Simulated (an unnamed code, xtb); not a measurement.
**Relative energy of two isomers of C5H8Si**

Structure I is `CC1=C[SiH2]C=C1`, a singlet and structure II is `C[SiH]1C=CC=C1`, a singlet. Both are isolated molecules in the gas phase, relaxed with B3LYP/def2-SVP.

I (Å):

```yaml
atoms:
  - { symbol: C, position_ang: [0.2507, -0.8821, -0.0729] }
  - { symbol: C, position_ang: [0.0762, -0.8165, -1.5644] }
  - { symbol: C, position_ang: [-0.2273, -1.8600, -2.3761] }
  - { symbol: C, position_ang: [0.0841, 0.5413, -3.5906] }
  - { symbol: C, position_ang: [0.2451, 0.5029, -2.2502] }
  - { symbol: Si, position_ang: [-0.3231, -1.2137, -4.1331] }
  - { symbol: H, position_ang: [1.2606, -0.5447, 0.2200] }
  - { symbol: H, position_ang: [0.1013, -1.9008, 0.3121] }
  - { symbol: H, position_ang: [-0.4627, -0.2102, 0.4361] }
  - { symbol: H, position_ang: [-0.3735, -2.8700, -1.9857] }
  - { symbol: H, position_ang: [-1.6677, -1.3515, -4.7707] }
  - { symbol: H, position_ang: [0.6829, -1.8058, -5.0664] }
  - { symbol: H, position_ang: [0.1899, 1.4632, -4.1666] }
  - { symbol: H, position_ang: [0.4914, 1.3854, -1.6464] }
```

II (Å):

```yaml
atoms:
  - { symbol: C, position_ang: [1.2154, -0.5630, -0.3175] }
  - { symbol: C, position_ang: [-0.5407, -2.0302, -2.5319] }
  - { symbol: C, position_ang: [-0.5359, -1.5749, -3.8055] }
  - { symbol: C, position_ang: [-0.3721, -0.1093, -3.9960] }
  - { symbol: C, position_ang: [-0.2419, 0.6427, -2.8794] }
  - { symbol: Si, position_ang: [-0.3258, -0.5323, -1.4073] }
  - { symbol: H, position_ang: [1.1410, -1.3592, 0.4409] }
  - { symbol: H, position_ang: [2.1189, -0.7431, -0.9205] }
  - { symbol: H, position_ang: [1.3380, 0.3960, 0.2118] }
  - { symbol: H, position_ang: [-1.5265, -0.2865, -0.5486] }
  - { symbol: H, position_ang: [-0.6582, -3.0904, -2.2952] }
  - { symbol: H, position_ang: [-0.6452, -2.2232, -4.6831] }
  - { symbol: H, position_ang: [-0.3625, 0.3041, -5.0116] }
  - { symbol: H, position_ang: [-0.1196, 1.7277, -2.9215] }
```

Energies in hartree; the thermal terms are from GFN2-xTB frequencies at re-optimised GFN2-xTB minima (ideal gas, soft modes damped towards free rotors, one conformer each, 298.15 K, 1 atm) and include the zero-point energy:

```
                              I           II
E, CCSD(T)/def2-SVP  −483.521604  −483.526746
    E, MP2/def2-SVP  −483.426423  −483.432092
  E, MP2/def2-TZVPP  −483.906866  −483.916735
  zero-point energy     0.106793     0.108626
       H(298 K) − E     0.114725     0.116712
       G(298 K) − E     0.076404     0.077721
```

Task: Correct the CCSD(T) difference for the basis set by the MP2 change, then work out ΔE, ΔE₀, ΔH and ΔG for I → II in kJ/mol (1 Eh = 2625.50 kJ/mol) and the equilibrium ratio [II]/[I].

Result: 1. Differences II − I: CCSD(T) −0.005142, MP2 in the small set −0.005669, MP2 in the large set −0.009869 Eh.
2. ΔE = −0.005142 + (−0.009869 − (−0.005669)) = −0.009342 Eh = −24.53 kJ/mol.
3. ΔE₀ = ΔE + ΔZPE = −0.009342 + (+0.001833) Eh = −19.71 kJ/mol.
4. ΔH = ΔE + (+0.001987) Eh = −19.31 kJ/mol.
5. ΔG = ΔE + (+0.001317) Eh = −21.07 kJ/mol, so ΔS = (ΔH − ΔG)/T = +5.9 J/(mol K).
6. kT = 0.9442 mEh, so K = [II]/[I] = exp(−ΔG/kT) = exp(+8.50) ≈ 4.9 × 10^3.

Structure II is favoured at this temperature. An error of 4 kJ/mol in ΔG would change K by a factor of 5. GFN2-xTB gave ΔE the other sign. Mirror images and further conformers aren't counted.

As drawn, II has 1 C–Si, 1 C–H in place of 1 C–C, 1 Si–H.

Other levels gave ΔE = +42.4 (GFN2-xTB); −27.4 (HF/STO-3G, GFN2-xTB geometries); −20.5 (r2SCAN-D4/def2-SVP, GFN2-xTB geometries); −18.4 (B3LYP/def2-SVP); −17.1 (HF/def2-SVP); −14.9 (MP2/def2-SVP); −13.5 (CCSD(T)/def2-SVP) kJ/mol. The correlated steps freeze 10 core orbitals. Programs: unnamed code, xtb 6.7.1.

Wall-clock times with 14 atoms in the input: unnamed code (10 runs), 0.18 to 15 s each. They ran on 2 threads of Intel Xeon 6975P-C (Granite Rapids). The times give a sense of scale. The hosts were shared with other jobs. The unnamed code was a development build.
